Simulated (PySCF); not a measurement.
H4BP (SMILES BP), singlet, at a GFN2-xTB geometry, atoms displaced at random by about 0.08 Å a coordinate.

The PySCF input:
```python
from pyscf import gto, scf

mol = gto.Mole()
mol.atom = '''
    B     0.10893313   -0.36108240   -1.05529566
    H    -0.69624925   -0.02116126   -2.00331942
    H     0.78018100   -1.08693071   -1.43484157
    P    -0.15482421    0.03863568    0.67132807
    H    -0.35774621    1.57551052    0.57254104
    H     1.27480027    0.23220705    0.94524186
'''
mol.basis = 'cc-pvdz'
mol.verbose = 4
mol.build()

mf = scf.RHF(mol)
mf.kernel()
g = mf.nuc_grad_method()
grad = g.kernel()
```

Task: Estimate the number of basis functions that HF/cc-pVDZ, gradient run with PySCF returns for this input.

Result: 52

Task: Predict the Mulliken (on the basis functions themselves) charges in atom order from HF/cc-pVDZ, gradient.

Result: B1 0.11, H2 -0.05, H3 -0.06, P4 0.02, H5 -0.01, H6 -0.01

Task: Estimate the nuclear repulsion energy that HF/cc-pVDZ, gradient returns for this input.

Result: 46.5422 Eh

Task: Estimate the dipole moment that HF/cc-pVDZ, gradient returns for this input.

Result: 0.69 D

Task: Give the HOMO energy at the level HF/cc-pVDZ, gradient.

Result: -10.55 eV
